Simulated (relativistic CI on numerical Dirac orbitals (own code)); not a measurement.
Radial Dirac CI calculation of Cf5+: levels, rates and radial parameters.

Command:

```sh
python run_levels.py task.json out
```

Input:

```
atom Cf  Z=98  charge=5  electrons=93
nucleus A=251  rms_radius_fm=5.8435
hamiltonian dirac-coulomb  breit=on  qed=on  c_scale=1
orbitals kli  potential=per-configuration
slater_scale 0.85
correlation p86
mixing on
configurations
  [Rn] 5f7
  [Xe] 4f14 5d10 5f9 6s2 6p4
  [Xe] 4f14 5d10 5f8 6s2 6p5
  [Rn] 5f5 6d2
  [Rn] 5f6 6d
  [Rn] 5f6 7s
  [Rn] 5f6 5g
  [Xe] 4f14 5d10 5f7 6s2 6p5 7s
  [Rn] 5f6 8s
  [Xe] 4f14 5d10 5f8 6s 6p6
  [Xe] 4f14 5d10 5f9 6p6
  [Rn] 5f6 9s
  [Rn] 5f5 7s2
  [Xe] 4f14 5d10 5f6 6s 6p6 7s2
end
```

Hardware: one thread of Neoverse-V2, on a shared host. Rates were computed among at most 60 levels.

Task: How large is the problem, and how long does it take?

Result: 27085 determinants at the lowest M give 27085 levels; 133 SCF iterations in all; about 130 s of CPU and 2 GiB at the peak.
